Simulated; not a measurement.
Program: an electronic-structure code.

Input:

```yaml
crystal:
  lattice:
    - [7.5, 0.0, 0.0]
    - [-3.75, 6.495191, 0.0]
    - [0.0, 0.0, 13.9]
  atoms:
    - { symbol: Pt, position: [-0.04779119, -0.02186965, 0.18317838] }
    - { symbol: Se, position: [0.43510035, 0.21968031, 0.2804594] }
    - { symbol: Se, position: [0.13988422, 0.30848279, 0.08554579] }
    - { symbol: Pt, position: [-0.02191513, 0.4910499, 0.16846118] }
    - { symbol: Se, position: [0.31342779, 0.65873383, 0.25864987] }
    - { symbol: Se, position: [0.13970272, 0.83533116, 0.08546355] }
    - { symbol: Pt, position: [0.48242375, -0.00585325, 0.16798845] }
    - { symbol: Se, position: [0.80020743, 0.16789074, 0.26308455] }
    - { symbol: Se, position: [0.64843687, 0.32632923, 0.07324815] }
    - { symbol: Pt, position: [0.48258282, 0.49257214, 0.16797739] }
    - { symbol: Se, position: [0.8003557, 0.63633871, 0.2631163] }
    - { symbol: Se, position: [0.63377127, 0.8190686, 0.0685211] }
    - { symbol: P, position: [0.06662688, 0.03531316, 0.34271458] }
    - { symbol: H, position: [0.1451228, 0.22817093, 0.39150753] }
    - { symbol: H, position: [-0.13132613, -0.06384574, 0.39101173] }
    - { symbol: H, position: [0.14564955, -0.07833086, 0.39173354] }
basis:
  ecutwfc: 420.0
kpoints:
  mp_grid: { grid: [2, 2, 1] }
hamiltonian:
  xc: pbesol
  pseudopotentials: { kind: paw, paw: { folder: soft_1 } }
scf:
  occupations: { method: fermi_dirac, width: 0.05 }
  lower_state_search: "off"
  max_iter: 100
neb:
  images: 5
  f_tol: 0.05
  initial_path: idpp
  max_iterations: 8
  optimiser: fire
  final_atoms:
    - { symbol: Pt, position: [-0.04779119, -0.02186965, 0.18317838] }
    - { symbol: Se, position: [0.43510035, 0.21968031, 0.2804594] }
    - { symbol: Se, position: [0.13988422, 0.30848279, 0.08554579] }
    - { symbol: Pt, position: [-0.02191513, 0.4910499, 0.16846118] }
    - { symbol: Se, position: [0.31342779, 0.65873383, 0.25864987] }
    - { symbol: Se, position: [0.13970272, 0.83533116, 0.08546355] }
    - { symbol: Pt, position: [0.48242375, -0.00585325, 0.16798845] }
    - { symbol: Se, position: [0.80020743, 0.16789074, 0.26308455] }
    - { symbol: Se, position: [0.64843687, 0.32632923, 0.07324815] }
    - { symbol: Pt, position: [0.48258282, 0.49257214, 0.16797739] }
    - { symbol: Se, position: [0.8003557, 0.63633871, 0.2631163] }
    - { symbol: Se, position: [0.63377127, 0.8190686, 0.0685211] }
    - { symbol: P, position: [0.06662688, 0.03531316, 0.34271458] }
    - { symbol: H, position: [0.1451228, 0.22817093, 0.39150753] }
    - { symbol: H, position: [-0.13132613, -0.06384574, 0.39101173] }
    - { symbol: H, position: [0.14564955, -0.07833086, 0.39173354] }
  order_check: true
```

Launched with:

```bash
$ dft run input.yaml --threads 2 --pin off --max-ram 5120MiB --backend cpu --events-out ev --progress --plain --runs-dir out
```

Problem. Does this input run?

Solution. The input was rejected before any iteration.

```
Error: invalid value for `neb.final_atoms`: is identical to crystal.atoms — the two endpoints must differ for a path to exist
```

Time and hardware: the PBEsol path search behind this (16 atoms in its input) lasted 0.02 s of wall time on 2 threads of Arm Neoverse V1. The host was shared with other jobs. The program was a development build.
